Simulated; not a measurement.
The dubnium ion Db4+, configuration [Rn] 5f14 6d1.

All-electron calculation, scalar-relativistic Kohn-Sham, PBE, spin-polarised, spherical densities, point nucleus; open shells are filled with parallel spins first (spin-orbit coupling, left out, can overturn this in heavy ions). Program: a radial shooting solver on a logarithmic mesh with Libxc functionals.

Energy parts (hartree):
| part | energy |
|---|---|
| total | -39516.6596 |
| kinetic | 50225.8624 |
| electron-nucleus | -103344.2170 |
| Hartree | 14204.8328 |
| exchange-correlation | -603.1378 |

Orbitals (lengths in bohr, moments of r in powers of bohr; r(90%) holds 90 % of the orbital's charge):
| orbital | occ. | eigenvalue (hartree) | r(90%) |
|---|---|---|---|
| 1s down | 1 | -5968.718 | 0.0207 |
| 1s up | 1 | -5968.718 | 0.0207 |
| 2s up | 1 | -1179.181 | 0.0727 |
| 2s down | 1 | -1179.180 | 0.0727 |
| 2p up | 3 | -920.1623 | 0.0743 |
| 2p down | 3 | -920.1614 | 0.0743 |
| 3s up | 1 | -310.9112 | 0.177 |
| 3s down | 1 | -310.9110 | 0.177 |
| 3p up | 3 | -241.1760 | 0.192 |
| 3p down | 3 | -241.1758 | 0.192 |
| 3d up | 5 | -193.7565 | 0.181 |
| 3d down | 5 | -193.7560 | 0.181 |
| 4s up | 1 | -86.32653 | 0.367 |
| 4s down | 1 | -86.32585 | 0.367 |
| 4p up | 3 | -63.73948 | 0.408 |
| 4p down | 3 | -63.73888 | 0.408 |
| 4d up | 5 | -45.66519 | 0.431 |
| 4d down | 5 | -45.66445 | 0.431 |
| 4f up | 7 | -27.99087 | 0.428 |
| 4f down | 7 | -27.99020 | 0.428 |
| 5s up | 1 | -21.81168 | 0.724 |
| 5s down | 1 | -21.81000 | 0.724 |
| 5p up | 3 | -14.47176 | 0.836 |
| 5p down | 3 | -14.47043 | 0.836 |
| 5d up | 5 | -8.12341 | 0.977 |
| 5d down | 5 | -8.12213 | 0.976 |
| 6s up | 1 | -4.56674 | 1.56 |
| 6s down | 1 | -4.55589 | 1.56 |
| 6p up | 3 | -2.79972 | 1.98 |
| 6p down | 3 | -2.77755 | 1.98 |
| 5f up | 7 | -2.32542 | 1.39 |
| 5f down | 7 | -2.31984 | 1.38 |
| 6d up | 1 | -1.41463 | 2.87 |
| 6d down | 0 | -1.38269 | 2.86 |

The highest occupied level is 6d up at -38.494 eV. For comparison, the ionisation energy in NIST's Atomic Spectra Database is 43 eV (theoretical). In exact Kohn-Sham theory the highest level is minus the ionisation energy, but local and semilocal functionals leave it too shallow, through self-interaction and a potential that decays too fast; potentials with the right tail come closer.

Run on one thread of a shared host, so times are rough (Arm Neoverse N1): 0.52 s of CPU time, 0.55 s wall, 15 iterations on 2516 mesh points.
